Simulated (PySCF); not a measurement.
All of these have the formula C6H6FOP. Theory: TDDFT CAM-B3LYP/def2-SVPD, vertical, gas phase, core orbitals frozen in the response in PySCF. Geometries: GFN2-xTB; one conformer of each isolated species. Triplets are in the Tamm–Dancoff approximation.

A. `COc1cccc(F)p1`
B. `C/C(F)=P\C1=COC=C1`
C. `COc1cccpc1F`

Lowest singlet levels (six at most, fewer where fewer were computed) with oscillator strengths:

1. 4.63 eV (f 0.095); 5.24 eV (f 0.152); 5.58 eV (f 0.023); 6.05 eV (f 0.032); 6.27 eV (f 0.024); 6.49 eV (f 0.015); T1 2.53 eV
2. 4.54 eV (f 0.022); 5.13 eV (f 0.069); 5.41 eV (f 0.019); 5.98 eV (f 0.289); 6.20 eV (f 0.525); 6.39 eV (f 0.000); T1 3.20 eV
3. 4.54 eV (f 0.029); 5.08 eV (f 0.052); 5.48 eV (f 0.013); 5.84 eV (f 0.376); 6.18 eV (f 0.312); 6.25 eV (f 0.000); T1 3.19 eV

**Question.** Which spectrum belongs to which structure?

**Answer.** 1 = B, 2 = C, 3 = A.
- A: S1 at 4.54 eV, HOMO→LUMO (59%), HOMO-1→LUMO (20%), HOMO-1→LUMO+1 (11%); Löwdin shares by element: HOMO carbon 32% or more, phosphorus 23%, oxygen 19% (atoms not listed hold the other 26%); LUMO carbon 46% or more, phosphorus 30% (atoms not listed hold the other 24%); HOMO -8.06 and LUMO -0.49 eV; point group Cs, 1 of its 6 listed states under f = 0.0005.
- B: S1 at 4.63 eV, HOMO→LUMO (79%), HOMO-2→LUMO (14%); Löwdin shares by element: HOMO carbon 48% or more, phosphorus 23% (atoms not listed hold the other 30%); LUMO carbon 39% or more, phosphorus 35%, fluorine 7% (atoms not listed hold the other 20%); HOMO -7.87 and LUMO -0.46 eV.
- C: S1 at 4.54 eV, HOMO→LUMO (75%), HOMO-1→LUMO+1 (18%); Löwdin shares by element: HOMO carbon 46% or more, oxygen 20% (atoms not listed hold the other 33%); LUMO carbon 45% or more, phosphorus 36% (atoms not listed hold the other 20%); HOMO -8.20 and LUMO -0.55 eV; point group Cs, 1 of its 6 listed states under f = 0.0005.
A and B have S1 within 0.10 eV of each other; their strongest listed levels stand at 5.84 eV (f 0.376) and 5.24 eV (f 0.152).
A and C have S1 within 0.01 eV of each other; their strongest listed levels stand at 5.84 eV (f 0.376) and 6.20 eV (f 0.525).
B and C have S1 within 0.09 eV of each other; their strongest listed levels stand at 5.24 eV (f 0.152) and 6.20 eV (f 0.525).

Cost: 3 timed runs behind this (TDDFT CAM-B3LYP/def2-SVPD; inputs of 15 atoms) needed 48 s to 2.2 min of wall time each, on one thread of Intel Xeon 6975P-C (where recorded). Some hosts were shared with other jobs.
